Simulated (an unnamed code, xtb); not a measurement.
## Relative energy of two isomers of CHBrFSi−

Structure X is `F/[Si-]=C/Br`, a singlet and structure Y is `F/[Si-]=C\Br`, a singlet. Both are isolated ions in the gas phase, relaxed with B3LYP-D3(BJ)/def2-SVPD.

Question: Estimate E(Y) − E(X) at the level CCSD(T)/def2-SVPD + ΔMP2/def2-TZVPPD.

Answer: Calculated at CCSD(T)/def2-SVPD + ΔMP2/def2-TZVPPD: E(Y) − E(X) = −5.93 kJ/mol, so structure Y lies lower.

How the difference moves with the method:

| level | geometry | E(Y) − E(X) (kJ/mol) | departure from the last row (kJ/mol) | job, with rough time for the two |
| --- | --- | --- | --- | --- |
| GFN2-xTB | GFN2-xTB | +13.47 | +19.40 | optimisation |
| HF/STO-3G | GFN2-xTB | −1.99 | +3.94 | single point, 0.28 s |
| r2SCAN-D4/def2-SVPD | GFN2-xTB | −5.98 | −0.05 | single point, 4 s |
| B3LYP-D3(BJ)/def2-SVPD | B3LYP-D3(BJ)/def2-SVPD | −5.60 | +0.33 | optimisation, 46 s |
| HF/def2-SVPD | B3LYP-D3(BJ)/def2-SVPD | −3.04 | +2.89 | part of the CCSD(T) run |
| MP2/def2-SVPD | B3LYP-D3(BJ)/def2-SVPD | −5.18 | +0.75 | part of the CCSD(T) run |
| CCSD(T)/def2-SVPD | B3LYP-D3(BJ)/def2-SVPD | −4.47 | +1.46 | single point |
| CCSD(T)/def2-SVPD + ΔMP2/def2-TZVPPD | B3LYP-D3(BJ)/def2-SVPD | −5.93 |  | single point, 42 s |

As drawn, both hold the same kinds of bond in the same numbers.

GFN2-xTB puts the two in the other order. HF/STO-3G finds them nearly level. The largest departure from CCSD(T)/def2-SVPD + ΔMP2/def2-TZVPPD is that of GFN2-xTB, 19.40 kJ/mol. The last row adds to CCSD(T) the change of the MP2 difference between the two basis sets, here −1.46 kJ/mol.

With harmonic frequencies from B3LYP-D3(BJ)/def2-SVPD (ideal gas, rigid rotor, one conformer each, 298.15 K, 1 atm): the zero-point term adds +0.84 kJ/mol; ΔH is −5.47 and ΔG −5.35 kJ/mol.

The correlated steps freeze 16 core orbitals; the filled d shell of Br is correlated, in a basis made for valence electrons. Codes used: unnamed code, xtb 6.7.1; the last row on 2 threads of Arm Neoverse V2 on a shared host.
